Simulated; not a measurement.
A structure relaxed at PBE0-D4/def2-SVP, charge 0, singlet:

```
atom   x (Å)   y (Å)   z (Å)
 Ti1  -0.941  -1.085   0.416
  S2   0.685  -0.670  -1.084
  C3   0.992   1.038  -0.497
  H4   0.111   1.673  -0.666
  H5   1.834   1.431  -1.082
  H6   1.266   1.045   0.567
  F7  -0.262  -0.857   1.999
  F8  -1.513  -2.692   0.152
  F9  -2.173   0.118   0.194
```

Question: Give its formula, name or SMILES.

Answer: Ti(SMe)F3 (CH3F3STi).

Question: Summarise the bond lengths by kind (pairs closer than 1.2 times the sum of covalent radii, bridged metal pairs left out).

Answer: 3 × F–Ti 1.73 to 1.74 Å; 1 × S–Ti 2.25 Å; 1 × C–S 1.83 Å; 3 × C–H 1.10 Å. The metal has 4 neighbours: S 2.25 Å, F 1.74 Å, F 1.73 Å, F 1.74 Å.

Cost: the PBE0-D4/def2-SVP relaxation behind this (9 atoms in its input) took 20 s (wall time) on 2 threads of AMD EPYC 7R13. The host was shared, and the program was a development build.
